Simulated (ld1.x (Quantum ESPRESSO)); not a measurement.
**Building the PAW potential for Ca (Z = 20) (LDA (PZ), scalar-relativistic).**

Ca (Z = 20), PAW, made with ld1.x (Quantum ESPRESSO) 7.5 (LDA (PZ), scalar-relativistic). Core [Ar], reference 3d0 4s1 4p0 (charge +1). Waves: 4s (bound): rcut 2.10, rcutus 2.70 bohr; 4s channel at 2.7 Ry: rcut 2.10, rcutus 2.70 bohr; 4p (bound, empty): rcut 3.95, rcutus 4.50 bohr; 4p channel at 1.3 Ry: rcut 3.95, rcutus 4.50 bohr; 3d (bound, empty): rcut 2.90, rcutus 3.60 bohr; 3d channel at 1.05 Ry: rcut 2.90, rcutus 3.60 bohr. Local part: all-electron potential smoothed inside 2.45 bohr (lloc = -1). Core correction: Bessel-smoothed model core inside 1.75 bohr. Augmentation charge: GAUSS, radius 2.00 bohr.

All-electron outer shells of the reference configuration (LDA (PZ), scalar-relativistic, ld1.x):

| shell | level (eV) | outermost node (bohr) | outermost maximum (bohr) |
| --- | --- | --- | --- |
| 3p | -34.91 | 0.42 | 1.04 |
| 4s | -9.17 | 1.42 | 3.09 |
| 3d | -8.59 | – | 1.24 |
| 4p | -6.07 | 1.60 | 3.78 |

**Question.** Does this generation succeed?

**Answer.** No. ld1.x (Quantum ESPRESSO) 7.5 stopped with "new_paw_hamiltonian: negative rho": the spherical valence density built from the smooth waves and the augmentation charge turned negative at some radius.

The calculation behind this lasted 0.16 s of wall time on one thread (processor not recorded).
